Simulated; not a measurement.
Results of a calculation; reference values are marked as such.
Hs2.5+, 105.5 electrons, occupied as [Rn] 5f14 6d3.5 7s1 7p1 (fractional occupations, a model configuration). Level of theory: Dirac Kohn-Sham, PBEsol, spin-unpolarised, spherical densities, finite nucleus; open shells are shared between the two j in proportion to 2j + 1; Fermi nuclear charge, rms radius 5.97 fm (estimated from 0.836 A^(1/3) + 0.57 fm) (a radial shooting solver on a logarithmic mesh with Libxc functionals).

X-ray form factor f0, the Fourier transform of the density (f0(0) = 105.5):

sin(theta)/lambda (1/angstrom),f0 (electrons)
0.05,104.356
0.1,101.282
0.15,97.048
0.2,92.331
0.25,87.524
0.3,82.817
0.4,74.036
0.5,66.364
0.6,59.871
0.8,49.903
1,42.792
1.25,36.313
1.5,31.310
2,23.473

Timing: the run behind this took 0.18 s on one thread (processor not recorded).
